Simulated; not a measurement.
The numbers below are computed, except where a source is named.
Species: the xenon ion Xe11+. Configuration: [Ar] 3d10 4s2 4p5 4d8 (not the ground configuration).

Code: a radial shooting solver on a logarithmic mesh with Libxc functionals. Model: scalar-relativistic Kohn-Sham, PBEsol, spin-polarised, spherical densities, finite nucleus; open shells are filled with parallel spins first (spin-orbit coupling, left out, can overturn this in heavy ions); Fermi nuclear charge, rms radius 4.7859 fm.

Energy parts (hartree):
total: -7402.61887
kinetic: 7785.57827
electron-nucleus: -17596.78972
Hartree: 2585.05614
exchange-correlation: -176.46357

Orbitals (lengths in bohr, moments of r in powers of bohr; r(90%) holds 90 % of the orbital's charge):
\begin{tabular}{lrrrrr}
orbital & occ. & eigenvalue (hartree) & <r^4> & r(90%) & <r> \\ \hline
1s up & 1 & -1270.290 & 2.437e-06 & 0.0480 & 0.02667 \\
1s down & 1 & -1270.275 & 2.437e-06 & 0.0480 & 0.02667 \\
2s up & 1 & -204.2046 & 0.0004123 & 0.177 & 0.1146 \\
2s down & 1 & -204.1639 & 0.0004122 & 0.177 & 0.1146 \\
2p up & 3 & -184.0753 & 0.0002985 & 0.163 & 0.1003 \\
2p down & 3 & -184.0370 & 0.0002984 & 0.163 & 0.1003 \\
3s up & 1 & -47.71319 & 0.01739 & 0.450 & 0.3061 \\
3s down & 1 & -47.68198 & 0.01735 & 0.449 & 0.3060 \\
3p up & 3 & -41.21042 & 0.01819 & 0.456 & 0.3039 \\
3p down & 3 & -41.17551 & 0.01814 & 0.455 & 0.3038 \\
3d up & 5 & -31.57507 & 0.01559 & 0.439 & 0.2801 \\
3d down & 5 & -31.53149 & 0.01553 & 0.439 & 0.2800 \\
4s up & 1 & -14.37302 & 0.4322 & 0.999 & 0.6983 \\
4s down & 1 & -14.22387 & 0.4344 & 1.00 & 0.6987 \\
4p up & 3 & -12.24194 & 0.5492 & 1.06 & 0.7354 \\
4p down & 2 & -12.09500 & 0.5541 & 1.07 & 0.7364 \\
4d up & 5 & -9.08629 & 0.8311 & 1.18 & 0.7995 \\
4d down & 3 & -8.94667 & 0.8476 & 1.19 & 0.8023 \\
\end{tabular}

The highest occupied level is 4d down at -243.45 eV. The density falls to 0.001 e/bohr^3 at r = 2.03 bohr. The electron density at the nucleus is 2.802e+05 e/bohr^3 (large components only).

The calculation behind this took 0.35 s of wall time on one thread (processor not recorded).
